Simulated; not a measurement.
Program: an electronic-structure code. Geometries: PBE0-D4/def2-TZVP. ΔE: electronic, gas phase. CCSD(T)/CBS adds triple-zeta CCSD(T) − MP2 to the extrapolated MP2 energy (def2 sets, frozen cores). This one scheme is used for every species. DFT in def2-TZVPP. B3LYP here is the variant with VWN-RPA as its local correlation; programs differ in this. HSE06 is defined as in plane-wave codes. One conformer a species, not always the lowest.

Consider the substitution at a C–Si bond: `N#C[SiH2]N[SiH3]` + `BO` → `BOC#N` + `[SiH3]N[SiH3]`.

```csv
level,ΔE (kcal/mol),difference from CCSD(T)/CBS
LDA (SPW92),31.2,-6.8
PBE-D4,33.4,-4.6
revPBE-D4,33.2,-4.8
BLYP-D4,34.2,-3.8
r2SCAN-D4,34.7,-3.3
B97M-V,34.3,-3.7
PBE0-D4,34.1,-3.9
B3LYP-D4,34.7,-3.3
r2SCANh-D4,34.9,-3.1
r2SCAN0-D4,35.0,-3.0
HSE06-D4,34.1,-3.9
BHLYP-D4,35.4,-2.6
CAM-B3LYP-D4,35.0,-3.0
ωB97X-V,35.0,-3.0
ωB97M-V,36.7,-1.3
B2PLYP,36.0,-2.0
PBE-QIDH,35.8,-2.2
PBE,33.0,-5.0
revPBE,33.3,-4.7
BLYP,33.7,-4.3
r2SCAN,34.6,-3.4
PBE0,33.8,-4.2
B3LYP,34.2,-3.8
r2SCANh,34.7,-3.3
r2SCAN0,34.8,-3.2
HSE06,33.8,-4.2
BHLYP,34.8,-3.2
CAM-B3LYP,34.6,-3.4
LC-ωPBE,34.6,-3.4
RPA@PBE/def2-TZVPP,36.3,-1.7
CCSD/def2-SVP,34.6,-3.4
HF/def2-TZVPP,34.4,-3.6
MP2/def2-TZVPP,38.6,0.6
SCS-MP2/def2-TZVPP,37.8,-0.2
CCSD/def2-TZVPP,37.0,-1.0
CCSD(T)/def2-TZVPP,37.2,-0.8
HF/def2-QZVPP,34.3,-3.7
MP2/def2-QZVPP,39.1,1.1
HF/CBS(def2),34.3,-3.7
CCSD/CBS(def2),37.9,-0.1
CCSD(T)/CBS,38.0,0
```

Largest T1 diagnostic among the species: 0.016.

In def2-TZVPP, CCSD(T) changes the Hartree–Fock value by +2.8 kcal/mol (the triples alone add +0.2 kcal/mol) and MP2 changes it by +4.3 kcal/mol. From BLYP to BHLYP (50 % exact exchange), in def2-TZVPP and without D4, ΔE moves by +1.1 kcal/mol. At CCSD(T), def2-SVP lies −3.5 kcal/mol from the extrapolated value and def2-TZVPP −0.8 kcal/mol.

CCSD(T)/CBS has its own doubt, a few kJ/mol and more with outer-core shells, so smaller differences from it don't rank the levels.

Wall times of runs on species here (5 to 11 atoms): HSE06-D4/def2-TZVPP single point, 0.86 s on 2 threads; PBE0-D4/def2-TZVPP single point (4 runs), 0.65 to 4.3 s each on 2 to 4 threads; CAM-B3LYP-D4/def2-TZVPP single point (4 runs), 0.75 to 6 s each on 2 to 4 threads; r2SCAN0-D4/def2-TZVPP single point (4 runs), 1.3 to 6.5 s each on 2 to 4 threads; MP2/def2-QZVPP single point (2 runs), 9 to 23 s each on 2 to 4 threads; PBE0-D4/def2-TZVP vibrational analysis (4 runs), 13 s to 2.8 min each on 2 to 4 threads. The processor was Arm Neoverse V1 (where recorded). Some hosts were shared, and the program was a development build.
